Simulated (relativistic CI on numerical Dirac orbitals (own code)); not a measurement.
# Electric-dipole lines of Rg L

These numbers are calculated, not measured: Dirac-Coulomb-Breit CI, orbitals from a KLI potential per configuration, model QED (radiative potential, 1s self-energy scaled to tabulated hydrogen-like ionisation energies up to Z = 110 and extrapolated), unscaled Slater integrals (own radial code, finite nucleus).

Configuration list (outside the closed core [Kr]): 4d10.4f14.5s2, 4d10.4f14.5s.5p, 4d10.4f14.5s.5d, 4d10.4f14.5s.5f, 4d10.4f14.5s.5g, 4d10.4f14.5p.5d, 4d10.4f13.5s2.5p, 4d10.4f14.5s.6s, 4d10.4f13.5s2.5d, 4d10.4f14.5p.5g, 4d10.4f14.5d.5f, 4d10.4f14.5s.6p, 4d10.4f13.5s2.5f, 4d9.4f14.5s2.5p, 4d10.4f14.5s.6d, 4d10.4f13.5s2.6s, 4d10.4f14.5p2, 4d10.4f13.5p3, 4d10.4f14.5d2, 4d10.4f13.5p.5d2, 4d10.4f14.5f2, 4d10.4f13.5p.5f2, 4d10.4f14.5p.5f, 4d10.4f13.5p2.5f, 4d10.4f14.5g2, 4d10.4f13.5p.5g2, 4d10.4f14.5d.5g, 4d10.4f13.5p.5d.5g. Double excitations out of closed p, d and f shells are left out; levels of such configurations are missing from the list, as are those of other unlisted configurations, and high levels can miss mixing partners. These lack a partner that the ground configuration has and come out too high: 4d10.4f13.5s2.5d, 4d9.4f14.5s2.5p, 4d10.4f13.5s2.6s, 4d10.4f13.5s2.5f.

| λ vac (nm) | Lower | Upper | A (s⁻¹) | E lower (eV) | E upper (eV) |
| --- | --- | --- | --- | --- | --- |
| 2.3682 | 4d10.4f13.5s2.5p 3D_3 [7] | 4d9.4f14.5s2.5p 3P°_2 [80] | 6.54e+12 | 477.48 | 1001.02 |
| 2.8245 | 4d10.4f13.5s2.5p 3G_4 [9] | 4d10.4f13.5s2.5d 3G°_4 [46] | 3.19e+12 | 478.14 | 917.10 |
| 2.8320 | 4d10.4f13.5s2.5p 3D_3 [7] | 4d10.4f13.5s2.5d 3F°_3 [45] | 3.94e+12 | 477.48 | 915.28 |
| 2.8434 | 4d10.4f13.5s2.5p 3G_3 [11] | 4d10.4f13.5s2.5d 3H°_4 [50] | 5.45e+12 | 512.93 | 948.97 |
| 2.8461 | 4d10.4f13.5s2.5p 3G_4 [9] | 4d10.4f13.5s2.5d 3H°_5 [44] | 5.46e+12 | 478.14 | 913.77 |
| 2.8672 | 4d10.4f13.5s2.5p 3D_3 [7] | 4d10.4f13.5s2.5d 3P°_2 [41] | 4.25e+12 | 477.48 | 909.90 |
| 2.8712 | 4d10.4f14.5p2 1D_2 [10] | 4d10.4f14.5p.5d 3F°_3 [43] | 4.13e+12 | 479.38 | 911.20 |
| 2.8770 | 4d10.4f14.5p2 3P_0 [4] | 4d10.4f14.5p.5d 3D°_1 [18] | 6.86e+12 | 223.54 | 654.48 |
| 2.8834 | 4d10.4f14.5s.5p 3P°_1 [3] | 4d10.4f14.5s.5d 3D_2 [14] | 6.14e+12 | 107.47 | 537.46 |
| 2.9057 | 4d10.4f14.5p.5d 3F°_3 [20] | 4d10.4f14.5d2 1G_4 [94] | 4.54e+12 | 693.15 | 1119.84 |
| 3.2754 | 4d10.4f14.5s.5p 3P°_2 [5] | 4d10.4f14.5p2 3P_2 [22] | 3.22e+12 | 361.53 | 740.06 |
| 3.3041 | 4d10.4f14.5s2 1S_0 [1] | 4d10.4f14.5s.5p 1P°_1 [6] | 4.67e+12 | 0.00 | 375.24 |
| 3.3174 | 4d10.4f14.5s.5d 3D_2 [14] | 4d10.4f14.5p.5d 3F°_3 [43] | 4.49e+12 | 537.46 | 911.20 |
| 3.3337 | 4d10.4f14.5s.5p 3P°_1 [3] | 4d10.4f14.5p2 1D_2 [10] | 2.31e+12 | 107.47 | 479.38 |
| 3.3872 | 4d10.4f14.5s.5d 3D_3 [15] | 4d10.4f14.5p.5d 3F°_4 [49] | 3.38e+12 | 578.24 | 944.27 |
| 3.3985 | 4d10.4f14.5s.5p 1P°_1 [6] | 4d10.4f14.5p2 3P_2 [22] | 3.40e+12 | 375.24 | 740.06 |
| 5.6298 | 4d10.4f14.5p2 3P_2 [22] | 4d10.4f14.5p.5d 3D°_3 [57] | 1.74e+12 | 740.06 | 960.29 |
| 5.6802 | 4d10.4f13.5s2.5p 3G_5 [21] | 4d10.4f13.5s2.5d 3H°_6 [55] | 1.05e+12 | 739.43 | 957.70 |
| 5.6881 | 4d10.4f14.5s.5d 3D_3 [15] | 4d10.4f14.5s.5f 3F°_4 [33] | 1.06e+12 | 578.24 | 796.21 |
| 5.7214 | 4d10.4f14.5s.5p 3P°_2 [5] | 4d10.4f14.5s.5d 3D_3 [15] | 1.01e+12 | 361.53 | 578.24 |

Terms are leading LS components. Brackets give the number of a level in order of energy, since labels repeat. The list gives strong lines, with weight on those to low levels, without lines whose two gauges differ by over a factor of 2.5, among the lowest 400 of 4541 levels, so that lines to higher ones, which can be the strongest, are missing. Levels whose partners in the same complex of configurations lie outside the list can be far off, and so can their lines. Rates are taken at the computed energies, electric ones in the length gauge.

At this charge energies of transitions that change n are usually good to better than 1 %, and those within a shell (Δn = 0) to a few per cent.

LS names give the leading component of a level, which can be under half, so a name can repeat, a term be missing and a line seem to break the LS rules.

Cost: the run behind this took 8.4 s of wall time on one thread of Intel Xeon Platinum 8488C (Sapphire Rapids). The host was shared with other jobs, which can slow a run.
